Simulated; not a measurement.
Reaction (redistribution): `O[Si](O)(O)O[SiH2]F` + `B[Se]C` → `B[Se][SiH2]F` + `CO[Si](O)(O)O`

Calculated with an electronic-structure code (gas phase, PBE0-D4/def2-TZVP geometries, no zero-point term in ΔE). CCSD(T)/CBS adds triple-zeta CCSD(T) − MP2 to the extrapolated MP2 energy (def2 sets, frozen cores). Functionals use def2-TZVPP. B3LYP here is the variant with VWN-RPA as its local correlation; programs differ in this. For Se outer-core shells are correlated without core-valence functions, which leaves a few kJ/mol of doubt a bond. Scalar relativity is left out up to krypton. One conformer a species, not always the lowest.

```csv
level,ΔE (kcal/mol),difference from CCSD(T)/CBS
PBE-D4,28.8,-3.6
r2SCAN-D4,31.6,-0.8
PBE0-D4,29.9,-2.5
B3LYP-D4,31.9,-0.5
ωB97X-V,30.9,-1.5
ωB97M-V,31.6,-0.8
B2PLYP,32.9,0.5
PBE,28.9,-3.5
r2SCAN,31.6,-0.8
PBE0,29.9,-2.5
B3LYP,32.0,-0.4
HF/def2-TZVPP,33.7,1.3
MP2/def2-TZVPP,33.8,1.4
SCS-MP2/def2-TZVPP,33.7,1.3
CCSD/def2-TZVPP,33.4,1.0
CCSD(T)/def2-TZVPP,33.1,0.7
HF/def2-QZVPP,34.2,1.8
MP2/def2-QZVPP,33.5,1.1
SCS-MP2/def2-QZVPP,33.6,1.2
HF/CBS(def2),34.3,1.9
MP2/CBS(def2),33.0,0.6
CCSD/CBS(def2),32.6,0.2
CCSD(T)/CBS,32.4,0
```

Largest T1 diagnostic among the species: 0.013.

From PBE to PBE0 (25 % exact exchange), in def2-TZVPP and without D4, ΔE moves by +1.0 kcal/mol.

CCSD(T)/CBS has its own doubt, a few kJ/mol and more with outer-core shells, so smaller differences from it don't rank the levels.

Wall-clock times of runs on species here (8 to 12 atoms): PBE-D4/def2-TZVPP single point (4 runs), 0.95 to 14 s each on 2 to 4 threads, plus one NVIDIA H100 GPU for one of the runs; PBE0-D4/def2-TZVP vibrational analysis (2 runs), 3.2 to 3.3 min each on 2 to 4 threads. They ran on Arm Neoverse V2 or Intel Xeon Platinum 8581C (where recorded). Some hosts and some GPUs were shared with other jobs. The program was a development build.
